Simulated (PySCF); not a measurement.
Identify the unknown among the candidates.

All candidates are C5H9FO2.

* UV, first state: lowest singlet excitation: 4.25 eV (292 nm, f = 0.000) [TDDFT CAM-B3LYP/def2-SVPD]
* Polarisability: 69.8 au [CAM-B3LYP/def2-SVPD]
* UV, strongest line: among the 8 lowest singlet transitions: S5 at 8.23 eV (151 nm, f = 0.056) [TDDFT CAM-B3LYP/def2-SVPD]
* Dipole: 3.05 D [CAM-B3LYP/def2-SVPD]
* Rotational structure: rotational constants A, B, C: 3.079, 1.096, 0.851 GHz [GFN2-xTB]
* Triplet: lowest triplet excitation (Tamm–Dancoff): 3.63 eV [TDA CAM-B3LYP/def2-SVPD]

Electronic properties: PySCF, gas phase, density fitting. Levels stand in brackets. Geometry: GFN2-xTB, one conformer, isolated molecule.

Problem. Which candidate is it?
A. `FCCC1OCCO1`
B. `F[C@H]1CCOCOC1`
C. `CC[C@@H](OC)C(=O)F`
D. `CCO[C@@H](F)CC=O`

Solution. D. It is `CCO[C@@H](F)CC=O`. Numbering: `[CH3:1][CH2:2][O:3][C@@H:4]([F:5])[CH2:6][CH:7]=[O:8]`. Its formula, C5H9FO2, gives 1 degree of unsaturation: 0 rings and 1 π bond in the structure found. The optimised geometry has point group C1 and is an asymmetric top.

The others, at the same levels:
- `F[C@H]1CCOCOC1` fails: its computed lowest singlet excitation is 7.67 eV (162 nm, f = 0.002) (against 4.25 eV), lowest triplet excitation (Tamm–Dancoff) is 7.52 eV (against 3.63 eV) and strongest line among the 8 lowest singlet transitions is S7 at 8.75 eV (142 nm, f = 0.056) (against S5 at 8.23 eV).
- `FCCC1OCCO1` fails: its computed lowest singlet excitation is 7.30 eV (170 nm, f = 0.012) (against 4.25 eV), lowest triplet excitation (Tamm–Dancoff) is 7.16 eV (against 3.63 eV) and strongest line among the 8 lowest singlet transitions is S8 at 8.65 eV (143 nm, f = 0.045) (against S5 at 8.23 eV).
- `CC[C@@H](OC)C(=O)F` fails: its computed lowest singlet excitation is 5.90 eV (210 nm, f = 0.002) (against 4.25 eV), lowest triplet excitation (Tamm–Dancoff) is 5.33 eV (against 3.63 eV) and rotational constant A is 2.307 GHz (against 3.079 GHz).

Each candidate is one conformer, not necessarily the lowest. Dipoles, sizes and rotational constants follow the conformer. The torsions of the flexible species, by atom-mapped SMILES:
- `[CH3:1][CH2:2][O:3][C@@H:4]([F:5])[CH2:6][CH:7]=[O:8]`: C1–C2–O3–C4 177°, C2–O3–C4–F5 69°, O3–C4–C6–C7 62°, C4–C6–C7–O8 132°
- `[CH3:1][CH2:2][C@@H:3]([O:4][CH3:5])[C:6](=[O:7])[F:8]`: C1–C2–C3–O4 67°, C2–C3–O4–C5 -169°, C2–C3–C6–O7 -110°

The conformers of `F[C@H]1CCOCOC1` and `FCCC1OCCO1` aren't listed.

Run times: 4 timed runs behind this (TDDFT CAM-B3LYP/def2-SVPD; inputs of 17 atoms) took 71 s to 2 min of wall time each, on one thread of Arm Neoverse N1 or Arm Neoverse V1. The hosts were shared, so the times are rough.
